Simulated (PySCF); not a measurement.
# SMILES B(CC=C)[AsH]C, C4H10AsB

Geometry:
| atom | x (Å) | y (Å) | z (Å) |
| --- | --- | --- | --- |
| C1 | 3.062 | 0.369 | 0.529 |
| C2 | 2.075 | -0.012 | -0.262 |
| C3 | 0.625 | 0.197 | 0.030 |
| B4 | -0.205 | -1.121 | 0.286 |
| As5 | -2.018 | -1.034 | 1.120 |
| C6 | -2.686 | 0.653 | 0.308 |
| H7 | 4.094 | 0.176 | 0.291 |
| H8 | 2.878 | 0.892 | 1.455 |
| H9 | 2.292 | -0.539 | -1.183 |
| H10 | 0.519 | 0.891 | 0.872 |
| H11 | 0.167 | 0.702 | -0.831 |
| H12 | 0.284 | -2.161 | 0.046 |
| H13 | -2.647 | -1.949 | 0.101 |
| H14 | -3.763 | 0.737 | 0.448 |
| H15 | -2.216 | 1.501 | 0.805 |
| H16 | -2.469 | 0.706 | -0.757 |

The calculation used GIAO B3LYP/def2-SVP magnetisability, rotational g tensor and spin-rotation constants, non-relativistic, gas phase in PySCF 2.14.0. Geometry: GFN2-xTB.

The calculation is non-relativistic, which matters for the atoms heavier than Zn.

Question: What are the magnetisability and the molar susceptibility?

Answer: Isotropic -1234 × 10⁻³⁰ J/T², or -74.3 × 10⁻⁶ cm³/mol; principal values -1425, -1182, -1096 × 10⁻³⁰ J/T², anisotropy 296 × 10⁻³⁰ J/T² (root of half the summed squared differences of the principal values). The susceptibility is in cgs units.

Question: Split it along the inertial axes a, b, c into diamagnetic and paramagnetic parts about the centre of mass, with the quadrupole moment.

Answer: 
| axis | χ (10⁻⁶ cm³/mol) | diamagnetic (10⁻⁶ cm³/mol) | paramagnetic (10⁻⁶ cm³/mol) | summed x² of all electrons (Å²) | quadrupole Θ (D Å) |
| --- | --- | --- | --- | --- | --- |
| a | -70.7 | -329.5 | 258.8 | 317.6 | -2.50 |
| b | -78.0 | -1456.6 | 1378.6 | 51.9 | -0.29 |
| c | -74.3 | -1567.4 | 1493.1 | 25.8 | +2.79 |

Anisotropies 2χaa − χbb − χcc = +10.8 and 2χbb − χaa − χcc = -11.0 × 10⁻⁶ cm³/mol. Θ is traceless in Buckingham's convention.

Question: And the rotational g tensor?

Answer: 
```tsv
axis	rotational constant (GHz)	g	nuclear part	electronic part
a	5.8651	-0.0549	0.6581	-0.7130
b	0.8663	-0.0057	0.5554	-0.5611
c	0.8043	-0.0074	0.5568	-0.5642
```
Asymmetric top; isotopes 75As, 11B, 12C, 1H; no vibrational averaging.

Timing: the PySCF run behind this (16 atoms in its input) needed 36 s (wall time) on one thread of Arm Neoverse N1, with a peak memory of 0.77 GiB. The host was shared with other jobs.
